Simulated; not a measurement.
# Nudged elastic band run: FH7HfN2OS

Input file:

```yaml
crystal:
  periodic: [false, false, false]
  atoms:
    - { symbol: Hf, position_ang: [-0.037985, 0.000817, 0.048604] }
    - { symbol: F, position_ang: [0.052722, 0.236597, 1.99956] }
    - { symbol: "N", position_ang: [1.909063, 0.06914, -0.553827] }
    - { symbol: H, position_ang: [2.348386, -0.53301, -1.258285] }
    - { symbol: H, position_ang: [2.641891, 0.64135, -0.118597] }
    - { symbol: "N", position_ang: [-0.813027, 1.626764, -0.940119] }
    - { symbol: H, position_ang: [-1.78222, 1.955134, -0.869153] }
    - { symbol: H, position_ang: [-0.313128, 2.230623, -1.599862] }
    - { symbol: O, position_ang: [-0.670054, -1.72766, -0.633752] }
    - { symbol: H, position_ang: [-1.247139, -2.152265, -1.284039] }
    - { symbol: S, position_ang: [-2.99241, 0.141886, 1.213581] }
    - { symbol: H, position_ang: [-3.054315, -1.208129, 1.379073] }
    - { symbol: H, position_ang: [-2.290784, 0.30065, 2.371815] }
basis:
  gaussian: { orbitals: def2-SVP }
hamiltonian:
  xc: pbe
  dispersion: d4
neb:
  order_check: false
  images: 5
  f_tol: 0.05
  max_iterations: 60
  final_atoms:
    - { symbol: Hf, position_ang: [-0.83021002, 0.45151669, -0.27339259] }
    - { symbol: F, position_ang: [-1.46094921, 1.60605835, 1.16392457] }
    - { symbol: "N", position_ang: [1.02575649, -0.28502407, 0.36352731] }
    - { symbol: H, position_ang: [1.5251303, -1.03540671, -0.13023844] }
    - { symbol: H, position_ang: [1.73872465, 0.30740165, 0.80838038] }
    - { symbol: "N", position_ang: [-0.51195008, 1.89160135, -1.68505607] }
    - { symbol: H, position_ang: [-0.4545245, 1.74128486, -2.69780572] }
    - { symbol: H, position_ang: [-0.31003657, 2.87873886, -1.49045606] }
    - { symbol: O, position_ang: [-1.61439457, -0.96187489, -1.35997405] }
    - { symbol: H, position_ang: [-2.30574294, -1.60901208, -1.55711031] }
    - { symbol: S, position_ang: [-1.43946285, -1.58794825, 2.03787249] }
    - { symbol: H, position_ang: [-0.13216604, -1.24832783, 1.63790033] }
    - { symbol: H, position_ang: [-1.47917467, -0.56711093, 2.93742717] }
  initial_path:
    images:
      - { positions_ang: [[-0.037985, 0.000817, 0.048604], [0.052722, 0.236597, 1.99956], [1.909063, 0.06914, -0.553827], [2.348386, -0.53301, -1.258285], [2.641891, 0.64135, -0.118597], [-0.813027, 1.626764, -0.940119], [-1.78222, 1.955134, -0.869153], [-0.313128, 2.230623, -1.599862], [-0.670054, -1.72766, -0.633752], [-1.247139, -2.152265, -1.284039], [-2.99241, 0.141886, 1.213581], [-3.054315, -1.208129, 1.379073], [-2.290784, 0.30065, 2.371815]] }
      - { positions_ang: [[-0.02496983, 0.00282654, 0.03641461], [0.0215194, 0.18263544, 2.11326316], [1.97197847, 0.05024074, -0.59811459], [2.43581468, -0.65663697, -1.11604048], [2.62481476, 0.73805305, -0.37139707], [-0.89161596, 1.67597347, -0.89165314], [-1.87577096, 1.86934084, -0.94397554], [-0.3882887, 2.38685509, -1.36095108], [-0.76012524, -1.72314657, -0.63732416], [-1.29904808, -2.15583718, -0.81164811], [-2.90133255, 0.0967696, 1.09647792], [-3.18687766, -1.10448664, 0.94726394], [-1.97509834, 0.21930961, 2.29268353]] }
      - { positions_ang: [[-0.01195466, 0.00483607, 0.02422522], [-0.00968321, 0.12867387, 2.22696632], [2.03489395, 0.03134148, -0.64240218], [2.52324335, -0.78026394, -0.97379597], [2.60773852, 0.8347561, -0.62419713], [-0.97020491, 1.72518294, -0.84318728], [-1.96932192, 1.78354769, -1.01879808], [-0.46344939, 2.54308717, -1.12204016], [-0.85019648, -1.71863313, -0.64089631], [-1.35095715, -2.15940936, -0.33925723], [-2.8102551, 0.05165319, 0.97937485], [-3.31944032, -1.00084428, 0.51545489], [-1.65941268, 0.13796921, 2.21355205]] }
      - { positions_ang: [[0.0010605, 0.00684561, 0.01203584], [-0.04088581, 0.07471231, 2.34066947], [2.09780942, 0.01244222, -0.68668976], [2.61067203, -0.90389092, -0.83155145], [2.59066229, 0.93145915, -0.8769972], [-1.04879387, 1.77439241, -0.79472142], [-2.06287288, 1.69775453, -1.09362062], [-0.53861009, 2.69931926, -0.88312924], [-0.94026771, -1.7141197, -0.64446847], [-1.40286623, -2.16298154, 0.13313366], [-2.71917764, 0.00653679, 0.86227177], [-3.45200298, -0.89720192, 0.08364583], [-1.34372702, 0.05662882, 2.13442058]] }
      - { positions_ang: [[-0.27602967, 0.1550693, -0.08310697], [-0.51424028, 0.58516099, 1.94842117], [1.74045844, -0.08671321, -0.33661741], [2.24882479, -0.94772951, -0.59778045], [2.30668308, 0.72343998, -0.31520467], [-0.86984594, 1.81346206, -1.09149964], [-1.52675676, 1.71226464, -1.62834898], [-0.46241892, 2.75912579, -1.08557151], [-1.16497667, -1.46337143, -0.88297033], [-1.70382513, -1.97832505, -0.430281], [-2.29260604, -0.52495822, 1.25413868], [-2.34539067, -1.01424389, 0.60173066], [-1.38887624, -0.15128443, 2.40208944]] }
      - { positions_ang: [[-0.55311984, 0.30329299, -0.17824978], [-0.98759474, 1.09560967, 1.55617287], [1.38310747, -0.18586864, 0.01345495], [1.88697755, -0.99156811, -0.36400944], [2.02270386, 0.51542082, 0.24658786], [-0.69089801, 1.8525317, -1.38827785], [-0.99064063, 1.72677475, -2.16307735], [-0.38622774, 2.81893233, -1.28801379], [-1.38968562, -1.21262316, -1.12147219], [-2.00478404, -1.79366857, -0.99369566], [-1.86603445, -1.05645324, 1.64600558], [-1.23877835, -1.13128586, 1.11981549], [-1.43402546, -0.35919768, 2.66975831]] }
      - { positions_ang: [[-0.83021002, 0.45151669, -0.27339259], [-1.46094921, 1.60605835, 1.16392457], [1.02575649, -0.28502407, 0.36352731], [1.5251303, -1.03540671, -0.13023844], [1.73872465, 0.30740165, 0.80838038], [-0.51195008, 1.89160135, -1.68505607], [-0.4545245, 1.74128486, -2.69780572], [-0.31003657, 2.87873886, -1.49045606], [-1.61439457, -0.96187489, -1.35997405], [-2.30574294, -1.60901208, -1.55711031], [-1.43946285, -1.58794825, 2.03787249], [-0.13216604, -1.24832783, 1.63790033], [-1.47917467, -0.56711093, 2.93742717]] }
```

Command:

```bash
$ dft run input.yaml --threads 4 --pin off --max-ram 5120MiB --backend cpu --events-out ev --progress --plain --runs-dir out
```

Output, in part (warnings, iteration lines, the closing report on the highest movable image, with atoms numbered from 0):

```
NEB end point (image 0): max|allowed force component| = 1.288e-2 eV/Å (the criterion of neb.relax_end_points is 1.000e-2)
NEB end point (image 6): max|allowed force component| = 2.188e-2 eV/Å (the criterion of neb.relax_end_points is 1.000e-2)
NEB iter   1: max|band force component| = 5.588e1 eV/Å  barrier→ = 15.9970 eV  barrier← = 16.0151 eV  Δτ_max = 0.2000 Å  (227 SCF iters)
NEB iter   2: max|band force component| = 1.219e1 eV/Å  barrier→ = 3.9288 eV  barrier← = 3.9469 eV  Δτ_max = 0.2000 Å  (177 SCF iters)
NEB iter   3: max|band force component| = 7.385e0 eV/Å  barrier→ = 2.2669 eV  barrier← = 2.2849 eV  Δτ_max = 0.2000 Å  (176 SCF iters)
NEB iter   4: max|band force component| = 2.552e0 eV/Å  barrier→ = 1.8484 eV  barrier← = 1.8665 eV  Δτ_max = 0.2000 Å  (179 SCF iters)
NEB iter   5: max|band force component| = 2.293e0 eV/Å  barrier→ = 1.7381 eV  barrier← = 1.7561 eV  Δτ_max = 0.1988 Å  (179 SCF iters)
NEB iter   6: max|band force component| = 1.994e0 eV/Å  barrier→ = 1.6448 eV  barrier← = 1.6629 eV  Δτ_max = 0.1984 Å  (183 SCF iters)
NEB iter   7: max|band force component| = 1.676e0 eV/Å  barrier→ = 1.5618 eV  barrier← = 1.5798 eV  Δτ_max = 0.2000 Å  (176 SCF iters)
NEB iter   8: max|band force component| = 1.399e0 eV/Å  barrier→ = 1.4717 eV  barrier← = 1.4898 eV  Δτ_max = 0.2000 Å  (181 SCF iters)
NEB iter   9: max|band force component| = 1.018e0 eV/Å  barrier→ = 1.3374 eV  barrier← = 1.3554 eV  Δτ_max = 0.1984 Å  (173 SCF iters)
NEB iter  10: max|band force component| = 9.451e-1 eV/Å  barrier→ = 1.2330 eV  barrier← = 1.2511 eV  Δτ_max = 0.1994 Å  (162 SCF iters)
NEB iter  11: max|band force component| = 1.170e0 eV/Å  barrier→ = 1.0357 eV  barrier← = 1.0538 eV  Δτ_max = 0.0998 Å  (174 SCF iters)
NEB iter  12: max|band force component| = 8.750e-1 eV/Å  barrier→ = 0.9646 eV  barrier← = 0.9827 eV  Δτ_max = 0.1002 Å  (150 SCF iters)
NEB iter  13: max|band force component| = 5.335e-1 eV/Å  barrier→ = 0.8692 eV  barrier← = 0.8873 eV  Δτ_max = 0.2000 Å  (163 SCF iters)
NEB iter  14: max|band force component| = 4.339e-1 eV/Å  barrier→ = 0.6879 eV  barrier← = 0.7060 eV  CI = image 3  Δτ_max = 0.1973 Å  (170 SCF iters)
NEB iter  15: max|band force component| = 4.828e-1 eV/Å  barrier→ = 0.6124 eV  barrier← = 0.6304 eV  CI = image 3  Δτ_max = 0.1990 Å  (158 SCF iters)
NEB iter  16: max|band force component| = 4.639e-1 eV/Å  barrier→ = 0.5225 eV  barrier← = 0.5406 eV  CI = image 3  Δτ_max = 0.1984 Å  (151 SCF iters)
NEB iter  17: max|band force component| = 4.297e-1 eV/Å  barrier→ = 0.4488 eV  barrier← = 0.4669 eV  CI = image 3  Δτ_max = 0.1989 Å  (149 SCF iters)
NEB iter  18: max|band force component| = 3.861e-1 eV/Å  barrier→ = 0.3712 eV  barrier← = 0.3893 eV  CI = image 3  Δτ_max = 0.1984 Å  (159 SCF iters)
NEB iter  19: max|band force component| = 3.151e-1 eV/Å  barrier→ = 0.2866 eV  barrier← = 0.3046 eV  CI = image 3  Δτ_max = 0.2000 Å  (156 SCF iters)
NEB iter  20: max|band force component| = 2.621e-1 eV/Å  barrier→ = 0.2145 eV  barrier← = 0.2326 eV  CI = image 3  Δτ_max = 0.1351 Å  (164 SCF iters)
NEB iter  21: max|band force component| = 1.875e-1 eV/Å  barrier→ = 0.1730 eV  barrier← = 0.1911 eV  CI = image 3  Δτ_max = 0.1365 Å  (157 SCF iters)
NEB iter  22: max|band force component| = 1.439e-1 eV/Å  barrier→ = 0.1487 eV  barrier← = 0.1667 eV  CI = image 3  Δτ_max = 0.1290 Å  (151 SCF iters)
NEB iter  23: max|band force component| = 1.536e-1 eV/Å  barrier→ = 0.1339 eV  barrier← = 0.1520 eV  CI = image 3  Δτ_max = 0.0652 Å  (151 SCF iters)
NEB iter  24: max|band force component| = 1.137e-1 eV/Å  barrier→ = 0.1271 eV  barrier← = 0.1452 eV  CI = image 3  Δτ_max = 0.0642 Å  (151 SCF iters)
NEB iter  25: max|band force component| = 6.258e-2 eV/Å  barrier→ = 0.1220 eV  barrier← = 0.1401 eV  CI = image 3  Δτ_max = 0.0662 Å  (152 SCF iters)
NEB iter  26: max|band force component| = 1.271e-1 eV/Å  barrier→ = 0.1183 eV  barrier← = 0.1363 eV  CI = image 3  Δτ_max = 0.0327 Å  (152 SCF iters)
NEB iter  27: max|band force component| = 4.747e-2 eV/Å  barrier→ = 0.1167 eV  barrier← = 0.1347 eV  CI = image 3  Δτ_max = 0.0644 Å  (155 SCF iters)
NEB iter  28: max|band force component| = 5.018e-2 eV/Å  barrier→ = 0.1152 eV  barrier← = 0.1332 eV  CI = image 3  Δτ_max = 0.1300 Å  (30 SCF iters)
NEB iter  29: max|band force component| = 2.707e-1 eV/Å  barrier→ = 0.1149 eV  barrier← = 0.1329 eV  CI = image 3  Δτ_max = 0.0663 Å  (165 SCF iters)
NEB iter  30: max|band force component| = 4.685e-2 eV/Å  barrier→ = 0.1147 eV  barrier← = 0.1328 eV  CI = image 3  Δτ_max = 0.0000 Å  (318 SCF iters)
Total energy: -19984.68961404 eV, -734.4237972067 hartree
Atom 0 at    -0.376710     0.266045    -0.126562 Å, force    -0.000633    -0.008328    -0.008180 eV/Å
Atom 1 at    -0.091012     1.060614     1.655945 Å, force     0.000316     0.005007    -0.000729 eV/Å
Atom 2 at     1.582233    -0.273323    -0.418684 Å, force     0.001191    -0.001136    -0.004567 eV/Å
Atom 3 at     1.923707    -0.833473    -1.207122 Å, force    -0.001462     0.002657     0.003860 eV/Å
Atom 4 at     2.381444     0.217836    -0.002333 Å, force     0.001306    -0.000128    -0.000573 eV/Å
Atom 5 at    -0.888454     1.968052    -1.152071 Å, force     0.005917     0.003061    -0.003338 eV/Å
Atom 6 at    -1.218559     1.984490    -2.123303 Å, force     0.001268     0.001609     0.004822 eV/Å
Atom 7 at    -0.541575     2.905705    -0.918224 Å, force    -0.003181    -0.006072    -0.001798 eV/Å
Atom 8 at    -1.237442    -1.117240    -1.221625 Å, force    -0.008007     0.005375     0.018180 eV/Å
Atom 9 at    -1.836939    -1.838999    -1.450260 Å, force     0.006804     0.001896    -0.008058 eV/Å
Atom 10 at    -2.419711    -0.855029     1.788596 Å, force    -0.009745    -0.017954    -0.009508 eV/Å
Atom 11 at    -1.592502    -1.869234     2.169644 Å, force    -0.000375     0.002928    -0.003129 eV/Å
Atom 12 at    -1.933481    -0.033547     2.760998 Å, force     0.006601     0.011087     0.013018 eV/Å
Dipole moment:    -0.219460    -0.376816     0.038879 e Å
```

It converged. The band force fell under the threshold earlier too, but the program's further tests of the path sent the band on. A vibrational analysis at the climbing image gives no mode beyond 40i cm⁻¹: the surface is too flat there to confirm a saddle point.

Final band:

```
image  path coordinate (Å)  energy (kcal/mol)
    0                 0.00                0.0
    1                 1.46                1.0
    2                 2.93                1.9
    3                 4.39                2.6
    4                 5.63                2.0
    5                 6.87                0.9
    6                 8.11               -0.4
```

Time of the run: 5.5 min on 4 threads of Arm Neoverse V1 (shared host), peak memory 0.18 GiB.
